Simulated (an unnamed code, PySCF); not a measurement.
CH6FInO, neutral, multiplicity 1. Atoms are numbered in the order given.

```xyz
10

In     0.6506    -0.0254     0.3650
H      0.3217    -1.5283     1.1238
H      1.9884     0.8429    -0.2486
F     -0.8715     1.2738     0.7922
C     -1.8609    -1.0486    -1.5835
O     -0.9438     0.0110    -1.3372
H     -2.1925    -1.5365    -0.6499
H     -1.3561    -1.7944    -2.2128
H     -2.7423    -0.6725    -2.1279
H     -1.3412     0.6726    -0.7033
```

Geometry optimised at r2SCAN-D4/def2-SVP. The def2 effective core potentials stand for the cores of In; spin–orbit coupling is left out.

Vertical ionisation energy (IE) and electron affinity (EA) in eV. Rows of orbital energies are one-electron estimates. Where ΔSCF, EOM or ADC give a negative EA the extra electron is unbound and the value depends on the basis.

```tsv
level	IE	EA
−ε(HOMO), −ε(LUMO), ωB97X/def2-TZVP (PySCF)	10.82	-0.98
−ε(HOMO), −ε(LUMO), PBE/def2-TZVP (PySCF)	7.06	1.44
ΔSCF, PBE0/def2-SVPD (unnamed code), final states of multiplicity 2 and 2	…	…
ΔSCF, PBE/def2-SVPD (unnamed code), final states of multiplicity 2 and 2	10.07	-0.57
```

Q: Some entries are withheld; supply them. (An estimate is asked for; the answer gives what the named calculation found.)

A: 
- ΔSCF, PBE0/def2-SVPD (unnamed code), final states of multiplicity 2 and 2, IE: 10.62
- ΔSCF, PBE0/def2-SVPD (unnamed code), final states of multiplicity 2 and 2, EA: -0.65

Q: What vertical singlet–triplet gap does ΔSCF give with PBE0/def2-SVPD (unnamed code) and with PBE/def2-SVPD (unnamed code)? (Estimate from the structure and the level; the computed values follow.)

A: 5.89 and 5.54 eV (triplet above singlet where positive).
